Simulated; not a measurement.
All-electron atom: Fr LV in [Ar] 3d10 4s1 4p3 5p1 (not the ground configuration). All-electron calculation, Dirac Kohn-Sham, exchange-only B88, spin-unpolarised, spherical densities, point nucleus; open shells fill j = l - 1/2 first. Program: a radial shooting solver on a logarithmic mesh with Libxc functionals.

Spin-orbit splittings of the eigenvalues, e(l+1/2) - e(l-1/2), with zeta = 2 splitting/(2l+1) and mean radii in bohr:

| shell | occ. | splitting (eV) | zeta (eV) | <r> j=l-1/2 | <r> j=l+1/2 |
|---|---|---|---|---|---|
| 2p | 6 | 2921 | 1947 | 0.05002 | 0.05953 |
| 3p | 6 | 689.7 | 459.8 | 0.1479 | 0.1640 |
| 3d | 10 | 145.9 | 58.36 | 0.1415 | 0.1463 |
| 4p | 3 | 236.0 | 157.3 | 0.3071 | 0.3300 |
| 5p | 1 | 108.0 | 72.01 | 0.5233 | 0.5528 |

Time and hardware: the run behind this took 0.11 s (wall time) on one thread (processor not recorded).
